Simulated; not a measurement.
All-electron atom: Bh+ in [Rn] 5f14 6d4 7s1 6f1 (not the ground configuration). All-electron calculation, Dirac Kohn-Sham, XLYP, spin-unpolarised, spherical densities, finite nucleus; open shells fill j = l - 1/2 first; Fermi nuclear charge, rms radius 5.97 fm (estimated from 0.836 A^(1/3) + 0.57 fm). Program: a radial shooting solver on a logarithmic mesh with Libxc functionals.

Unscreened Slater integrals over Kohn-Sham orbitals (eV). Large and small components are both included. Empty in this configuration: 6d5/2.

integral,value
"F0(6f5/2,6f5/2)",3.1050
"F2(6f5/2,6f5/2)",1.6077
"F4(6f5/2,6f5/2)",1.0420
"F0(6f5/2,6d3/2)",4.0458
"F2(6f5/2,6d3/2)",0.61908
"G1(6f5/2,6d3/2)",0.27258
"G3(6f5/2,6d3/2)",0.16247
"F0(6f5/2,7s1/2)",4.0102
"G3(6f5/2,7s1/2)",0.37001
"F0(6f5/2,5f7/2)",4.0755
"F2(6f5/2,5f7/2)",0.15151
"F4(6f5/2,5f7/2)",0.028026
"G2(6f5/2,5f7/2)",0.014444
"G4(6f5/2,5f7/2)",0.011244
"G6(6f5/2,5f7/2)",0.0088147
"F0(6f5/2,6d5/2)",4.0397
"F2(6f5/2,6d5/2)",0.68363
"F4(6f5/2,6d5/2)",0.26763
"G1(6f5/2,6d5/2)",0.33795
"G3(6f5/2,6d5/2)",0.20019
"G5(6f5/2,6d5/2)",0.13908
"F0(6d3/2,6d3/2)",12.723
"F2(6d3/2,6d3/2)",6.7336
"F0(6d3/2,7s1/2)",10.458
"G2(6d3/2,7s1/2)",3.6757
"F0(6d3/2,5f7/2)",15.919
"F2(6d3/2,5f7/2)",4.8507
"G3(6d3/2,5f7/2)",1.7049
"G5(6d3/2,5f7/2)",1.3304
"F0(6d3/2,6d5/2)",12.305
"F2(6d3/2,6d5/2)",6.4870
"G2(6d3/2,6d5/2)",6.4596
"G4(6d3/2,6d5/2)",4.2959
"F0(7s1/2,7s1/2)",9.3302
"F0(7s1/2,5f7/2)",11.846
"G3(7s1/2,5f7/2)",0.56696
"F0(7s1/2,6d5/2)",10.258
"G2(7s1/2,6d5/2)",4.0311
"F0(5f7/2,5f7/2)",29.205
"F2(5f7/2,5f7/2)",14.724
"F4(5f7/2,5f7/2)",9.7359
"F6(5f7/2,5f7/2)",7.2009
"F0(5f7/2,6d5/2)",15.045
"F2(5f7/2,6d5/2)",4.2837
"F4(5f7/2,6d5/2)",2.1066
"G1(5f7/2,6d5/2)",1.6440
"G3(5f7/2,6d5/2)",1.3910
"G5(5f7/2,6d5/2)",1.0954
"F0(6d5/2,6d5/2)",11.932
"F2(6d5/2,6d5/2)",6.3058
"F4(6d5/2,6d5/2)",4.1882

Cost: the calculation behind this took 0.26 s on one thread (processor not recorded).
